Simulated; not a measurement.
Ideal-gas functions of `C[Si]1(Br)C=N1` at 298.15 K and 1 bar, from a frequency run at PBE0-D4/def2-TZVP.

Molar mass 150.05 g/mol, point group C1 (symmetry number 1), electronic degeneracy 1, moments of inertia 113.755, 301.072, 386.598 u Å². Harmonic wavenumbers (cm⁻¹, unscaled): 126, 172, 201, 204, 253, 399, 673, 739, 788, 794, 850, 904, 1193, 1278, 1438, 1444, 1560, 3059, 3104, 3147, 3157.

Use S(trans) = R[1.5 ln M + 2.5 ln T − 1.1517]; rotational temperatures θ = 24.2544 K / I; S(rot) = R[ln(√π/σ · √(T³/θAθBθC)) + 1.5]; for each mode x = 1.438777 ν̃/T, S = R[x/(eˣ − 1) − ln(1 − e⁻ˣ)] and H = RT x/(eˣ − 1); 1 cm⁻¹ = 0.0119627 kJ/mol; R = 8.31446 J/(mol·K).

Question: By hand: the entropy, in J/(mol·K).

Answer: Translation 171.4. Rotation: θ = 0.2132, 0.0806, 0.0627 K, giving 116.7. Vibration, mode by mode: 12.58, 10.10, 8.89, 8.77, 7.15, 4.04, 1.42, 1.10, 0.91, 0.89, 0.71, 0.58, 0.18, 0.13, 0.06, 0.06, 0.04, 0.00, 0.00, 0.00, 0.00, in all 57.6. Electronic 0.0. Sum 345.7 J/(mol·K).

Question: By hand: H − E and G − E in kJ/mol, counted from the electronic energy.

Answer: Zero-point energy ½ × 25483 × 0.0119627 = 152.4; thermal vibration 9.8; translation, rotation and pV give 4 RT = 9.9. H − E = 172.1 kJ/mol, and G − E = 172.1 − 298.15 × 345.7/1000 = 69.0 kJ/mol.

Vibration gives 17 % of the entropy, 12.6 J/(mol·K) of it from the mode under 150 cm⁻¹: soft modes count most, and the harmonic formula is weakest for them. The sum counts one conformer and one mirror image; others add a mixing term.

Wall-clock times of runs on this molecule (9 atoms): PBE0-D4/def2-TZVP relaxation, 48 s; PBE0-D4/def2-TZVP vibrational analysis, 2.6 min. They ran on 4 threads of Arm Neoverse V1. The hosts were shared, so the times are rough. The program was a development build.
